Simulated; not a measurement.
Program: an electronic-structure code.

The input (input.yaml):

```yaml
crystal:
  periodic: [false, false, false]
  atoms:
    - { symbol: Ga, position_ang: [0.003038, 0.142198, 0.040009] }
    - { symbol: H, position_ang: [0.002993, 0.550011, 1.577484] }
    - { symbol: H, position_ang: [1.371384, 0.132893, -0.733208] }
    - { symbol: H, position_ang: [-1.373277, 0.064404, -0.715013] }
    - { symbol: F, position_ang: [0.061946, -2.006189, 0.836608] }
    - { symbol: H, position_ang: [0.062315, -1.795217, 1.74642] }
basis:
  gaussian: { orbitals: def2-SVP }
hamiltonian:
  xc: b3lyp
  dispersion: d4
neb:
  order_check: false
  images: 9
  f_tol: 0.05
  max_iterations: 8
  max_displacement: 0.5
  optimiser: lbfgs
  final_atoms:
    - { symbol: Ga, position_ang: [0.01641613, -0.47934881, -0.40011944] }
    - { symbol: H, position_ang: [0.01454489, 0.13626407, 2.17418922] }
    - { symbol: H, position_ang: [1.42591122, 0.15813956, -0.61301865] }
    - { symbol: H, position_ang: [-1.4258274, 0.08818615, -0.59018233] }
    - { symbol: F, position_ang: [0.06222053, -2.18986905, 0.05019662] }
    - { symbol: H, position_ang: [0.03513363, -0.62527191, 2.13123459] }
  initial_path: idpp
  relax_end_points: true
```

Command:

```bash
$ dft run input.yaml --threads 1 --pin off --max-ram 2048MiB --backend cpu --events-out ev --progress --plain --runs-dir out
```

Q: What happens when this is run?

A: The program refused the input.

```
Error: invalid value for `basis.gaussian`: such a run doesn't read neb.relax_end_points; remove what it names
```

Timing: a run of the B3LYP-D4/def2-SVP path search behind this (6 atoms in its input) lasted 0.02 s of wall time on one thread of Arm Neoverse V1. The host was shared, and the program was a development build.
